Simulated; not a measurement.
Consider the ligand exchange at the Si–C bond: `[SiH3][CH2][AlH][SiH2]Cl` + `OC(F)(F)F` → `FC(F)(F)O[SiH3]` + `[CH3][AlH][SiH2]Cl`.

Calculated with an electronic-structure code (gas phase, PBE0-D4/def2-TZVP geometries, no zero-point term in ΔE). CCSD(T)/CBS is the MP2 limit (def2-TZVPP, def2-QZVPP) plus CCSD(T) − MP2 in def2-TZVPP, frozen cores. Each species was taken in one conformer, which may not be the lowest. Close contacts that the SMILES don't draw, and that count in the energies: Cl···Al 2.50 Å in `[SiH3][CH2][AlH][SiH2]Cl`.

```json
{"species": "`[SiH3][CH2][AlH][SiH2]Cl`", "MP2/def2-QZVPP energy (Eh)": "-1322.70246"}
{"species": "`OC(F)(F)F`", "MP2/def2-QZVPP energy (Eh)": "-413.09463"}
{"species": "`FC(F)(F)O[SiH3]`", "MP2/def2-QZVPP energy (Eh)": "-703.37579"}
{"species": "`[CH3][AlH][SiH2]Cl`", "MP2/def2-QZVPP energy (Eh)": "-1032.44960"}
```

(1) Work out ΔE.

Largest T1 diagnostic among the species: 0.012.

## Answers

(1) ΔE = (-703.37579) + (-1032.44960) − (-1322.70246) − (-413.09463) = -0.02830 Eh = -17.8 kcal/mol. CCSD(T)/CBS gives -18.0 kcal/mol.

In def2-TZVPP, CCSD(T) changes the Hartree–Fock value by +10.2 kcal/mol (the triples alone add +1.7 kcal/mol) and MP2 changes it by +10.5 kcal/mol. The D4 term adds +2.8 kcal/mol with B3LYP and +1.5 kcal/mol with PBE0; it sums over pairs of atoms, weighted by their polarisabilities, and B3LYP, whose exchange is more repulsive, gets the larger term.

B3LYP here is the variant with VWN-RPA as its local correlation; programs differ in this.

Wall-clock times of runs on species here (6 to 13 atoms): PBE0-D4/def2-TZVPP single point (4 runs), 1.6 to 9.6 s each; MP2/def2-QZVPP single point (4 runs), 11 to 59 s each; PBE0-D4/def2-TZVP vibrational analysis (3 runs), 60 s to 5.8 min each; CCSD(T)/def2-TZVPP single point (4 runs), 26 s to 17 min each. They ran on 2 to 4 threads of AMD EPYC or Arm Neoverse V1 (where recorded). Some hosts were shared, and the program was a development build.
